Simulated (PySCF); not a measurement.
NP, triplet, geometry from GFN2-xTB (a higher spin typed on purpose: for a closed-shell molecule this is an excited state), with bond 2-1 at 1.4 times its length.

PySCF was given this input:
```python
from pyscf import gto, scf, mcscf
import numpy

mol = gto.M(
    atom='''
N    -0.00000000   -0.00000000   -1.04210898
P     0.00000000    0.00000000    1.09768812
''',
    basis='6-31g*',
    spin=2,
    verbose=4,
)

mf = scf.ROHF(mol)
mf.kernel()
mc = mcscf.CASSCF(mf, 4, 2)
mc.fix_spin_(ss=2.0)
mc = mc.state_average_([0.5, 0.5])
mc.kernel()
```

Task: What number of basis functions does PySCF with SA2-CASSCF(2,4)/6-31G* give?

Result: 32

Task: Predict the SCF-reference Mulliken (on the basis functions themselves) charges in atom order from SA2-CASSCF(2,4)/6-31G*.

Result: N1 -0.35, P2 0.35

Task: What is the computed total energy of the lower of the two averaged states (SA2-CASSCF(2,4)/6-31G*)?

Result: -394.912573 Ha

Task: Estimate the nuclear repulsion energy that SA2-CASSCF(2,4)/6-31G* returns for this input.

Result: 25.9668 Eh

The SCF converged on a higher triplet state, not the lowest: it ended at -394.888 Ha, though an earlier cycle had reached -394.901 Ha. The charges belong to that higher state, and the CASSCF started from its orbitals, so its two states may not be the lowest triplets either.
